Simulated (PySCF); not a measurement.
Isomers of C2H7F3OSi2, one GFN2-xTB conformer each. Single-point energies are computed at PBE0/pcSseg-1 (PySCF, gas phase, no added dispersion term), electronic only.

```
                   SMILES  GFN2-xTB relative energy (kJ/mol)
CO[Si@@H]([SiH3])C(F)(F)F                              498.3
   FCC(F)(F)[SiH2]O[SiH3]                              302.8
   FC(F)(F)CO[SiH2][SiH3]                              472.7
 O[Si@H](C[SiH3])C(F)(F)F                              478.4
   FC(F)(F)[SiH2]OC[SiH3]                              468.9
     F[Si](F)(F)OCC[SiH3]                                0.0
   O[SiH2]C[SiH2]C(F)(F)F                              466.3
   CO[SiH2][SiH2]C(F)(F)F                              483.7
```

Conformers: `[CH3:1][O:2][Si@@H:3]([SiH3:4])[C:5]([F:6])([F:7])[F:8]` with C1–O2–Si3–Si4 -169°; `[F:1][CH2:2][C:3]([F:4])([F:5])[SiH2:6][O:7][SiH3:8]` with F1–C2–C3–F4 -119°, C2–C3–Si6–O7 178°, C3–Si6–O7–Si8 9°; `[F:1][C:2]([F:3])([F:4])[CH2:5][O:6][SiH2:7][SiH3:8]` with C2–C5–O6–Si7 -89°, C5–O6–Si7–Si8 -179°; `[OH:1][Si@H:2]([CH2:3][SiH3:4])[C:5]([F:6])([F:7])[F:8]` with H–O1–Si2–C3 158°, O1–Si2–C3–Si4 179°; `[F:1][C:2]([F:3])([F:4])[SiH2:5][O:6][CH2:7][SiH3:8]` with C2–Si5–O6–C7 179°, Si5–O6–C7–Si8 -90°; `[F:1][Si:2]([F:3])([F:4])[O:5][CH2:6][CH2:7][SiH3:8]` with Si2–O5–C6–C7 180°, O5–C6–C7–Si8 180°; `[OH:1][SiH2:2][CH2:3][SiH2:4][C:5]([F:6])([F:7])[F:8]` with H–O1–Si2–C3 -61°, O1–Si2–C3–Si4 77°, Si2–C3–Si4–C5 -63°; `[CH3:1][O:2][SiH2:3][SiH2:4][C:5]([F:6])([F:7])[F:8]` with C1–O2–Si3–Si4 180°, O2–Si3–Si4–C5 180°.

What does PBE0/pcSseg-1 give for the same structures?

```tsv
SMILES	PBE0/pcSseg-1 E (Eh)	PBE0/pcSseg-1 (kJ/mol)	GFN2-xTB (kJ/mol)	point group
F[Si](F)(F)OCC[SiH3]	-1033.62452	0.0	0.0	Cs
O[Si@H](C[SiH3])C(F)(F)F	-1033.45909	434.3	478.4	C1
O[SiH2]C[SiH2]C(F)(F)F	-1033.45768	438.0	466.3	C1
FCC(F)(F)[SiH2]O[SiH3]	-1033.44954	459.4	302.8	–
FC(F)(F)CO[SiH2][SiH3]	-1033.42546	522.6	472.7	C1
CO[Si@@H]([SiH3])C(F)(F)F	-1033.42189	532.0	498.3	C1
CO[SiH2][SiH2]C(F)(F)F	-1033.41692	545.1	483.7	Cs
FC(F)(F)[SiH2]OC[SiH3]	-1033.41051	561.9	468.9	C1
```

Both levels put the same isomer lowest; measured from each level's own lowest isomer, the values differ by up to 156.6 kJ/mol (FCC(F)(F)[SiH2]O[SiH3]: 302.8 against 459.4). As drawn, the lowest has an Si–F bond, which the highest lacks; the highest has two fluorines on one carbon, which the lowest lacks. Neighbours about 10 kJ/mol apart or less (O[Si@H](C[SiH3])C(F)(F)F and O[SiH2]C[SiH2]C(F)(F)F; FC(F)(F)CO[SiH2][SiH3] and CO[Si@@H]([SiH3])C(F)(F)F) can change places with a better method, another conformer or zero-point energy.

Which frontier levels, dipoles and rotational constants go with these structures?

```csv
SMILES,"HOMO (eV, PBE0/pcSseg-1)",LUMO (eV),dipole (D),"A, B, C (MHz)"
F[Si](F)(F)OCC[SiH3],-9.47,0.43,3.06,"3465, 500.9, 493.3"
O[Si@H](C[SiH3])C(F)(F)F,-8.95,0.18,2.02,"1804, 1001, 760.7"
O[SiH2]C[SiH2]C(F)(F)F,-8.66,0.16,2.57,"2152, 915.0, 756.4"
FCC(F)(F)[SiH2]O[SiH3],-8.28,0.05,0.17,"2579, 802.9, 700.9"
FC(F)(F)CO[SiH2][SiH3],-8.62,-0.52,1.91,"3324, 611.1, 592.9"
CO[Si@@H]([SiH3])C(F)(F)F,-8.48,-0.51,2.41,"1505, 1180, 791.8"
CO[SiH2][SiH2]C(F)(F)F,-8.51,-0.96,3.85,"3565, 596.1, 569.7"
FC(F)(F)[SiH2]OC[SiH3],-8.18,-0.21,3.93,"3076, 602.3, 589.5"
```

Timing: 8 timed runs behind this (PBE0/pcSseg-1 NMR shielding; inputs of 15 atoms) needed 18 to 58 s of wall time each (median 42 s), on one thread of various AMD EPYC, Arm Neoverse and Intel Xeon processors. The hosts were shared with other jobs, which can slow a run.
